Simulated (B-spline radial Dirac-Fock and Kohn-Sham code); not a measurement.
**Compton profile of Lr**

System: neutral lawrencium, [Rn] 5f14 7s1 7p2 (an excited configuration).

Input file task.json (cfg lists n, l and occupation; rrms is the nuclear radius in fm):

```json
{"items": [{
  "Z": 103,
  "q": 0,
  "cfg": [[1, 0, 2], [2, 0, 2], [2, 1, 6], [3, 0, 2], [3, 1, 6], [3, 2, 10], [4, 0, 2], [4, 1, 6], [4, 2, 10], [4, 3, 14], [5, 0, 2], [5, 1, 6], [5, 2, 10], [5, 3, 14], [6, 0, 2], [6, 1, 6], [7, 0, 1], [7, 1, 2]],
  "A": 266,
  "rrms": 5.9465,
  "do": ["scatter"],
  "s": [0.0, 0.05, 0.1, 0.15, 0.2, 0.25, 0.3, 0.35, 0.4, 0.45, 0.5, 0.6, 0.7, 0.8, 0.9, 1.0, 1.1, 1.2, 1.4, 1.6, 1.8, 2.0, 2.5, 3.0, 3.5, 4.0, 5.0, 6.0],
  "pz": [0, 0.1, 0.2, 0.3, 0.4, 0.5, 0.6, 0.8, 1.0, 1.2, 1.4, 1.6, 1.8, 2.0, 2.5, 3.0, 4.0, 5.0, 7.0, 10.0, 15.0, 20.0, 30.0, 40.0, 60.0, 100.0],
  "hv_scatter": [1000, 8047.8, 10000, 17479.3, 20000, 30000, 50000, 100000]
}]}
```

Run with: `python xray_run.py task.json out`

Level of theory: the impulse approximation on Dirac-Fock densities; a radial finite-basis atomic code. pz is in atomic units of momentum; subshell profiles are per electron, for a selection of subshells; open shells are spread over both j values by their weights.

```
 pz   J total   J 4f5/2   J 5d5/2   J 5f7/2   J 7p3/2
0.3     11.62    0.0384     0.119     0.132     0.815
0.4     10.59    0.0384     0.119     0.132     0.454
0.5     9.809    0.0384     0.119     0.132     0.213
0.6     9.293    0.0384     0.119     0.132    0.0898
0.8     8.669    0.0384     0.118     0.132    0.0234
  1     8.164    0.0384     0.118     0.132    0.0199
1.2     7.654    0.0384     0.118     0.131    0.0181
1.4     7.171    0.0384     0.117     0.128    0.0134
1.6     6.748    0.0384     0.116     0.125   0.00868
1.8     6.390    0.0384     0.114     0.121   0.00513
  2     6.084    0.0384     0.111     0.116   0.00292
2.5     5.428    0.0384     0.100    0.0991   0.00101
  3     4.796    0.0384    0.0847    0.0804  0.000859
  4     3.586    0.0382    0.0496    0.0465  0.000633
  5     2.710    0.0378    0.0233    0.0236  0.000261
  7     1.870    0.0351   0.00613   0.00499  8.66e-05
 10     1.249    0.0263   0.00499   0.00176  4.99e-05
 15    0.6458    0.0111   0.00111   0.00127  9.75e-06
 20    0.3742   0.00378  0.000428  0.000498  7.46e-06
 30    0.1545  0.000415  0.000294  5.61e-05    < 1e-6
 40   0.07620  5.47e-05  0.000102  7.11e-06    < 1e-6
 60   0.02567  1.89e-06  9.83e-06    < 1e-6    < 1e-6
100  0.006497    < 1e-6    < 1e-6    < 1e-6    < 1e-6
```

**Question.** What is the peak value J(0), and which subshell contributes most to it?

**Answer.** J(0) = 13.43. The 7p3/2 subshell gives the largest part, 13 %.

Mean momentum ⟨p⟩ by subshell (a.u.): 1s1/2 142, 2s1/2 50.0, 2p1/2 64.2, 2p3/2 47.3, 3s1/2 24.1, 3p1/2 28.6, 3p3/2 23.6, 3d3/2 28.3, 3d5/2 27.0, 4s1/2 13.0, 4p1/2 14.7, 4p3/2 12.6, 4d3/2 14.3, 4d5/2 13.7, 4f5/2 15.2, 4f7/2 15.0, 5s1/2 6.78, 5p1/2 7.33, 5p3/2 6.33, 5d3/2 6.54, 5d5/2 6.26, 5f5/2 5.36, 5f7/2 5.18, 6s1/2 2.85, 6p1/2 2.91, 6p3/2 2.29, 7s1/2 0.762, 7p1/2 0.647, 7p3/2 0.538.

Values without a named source are computed, but for edge energies of neutral atoms, which are taken from tables.
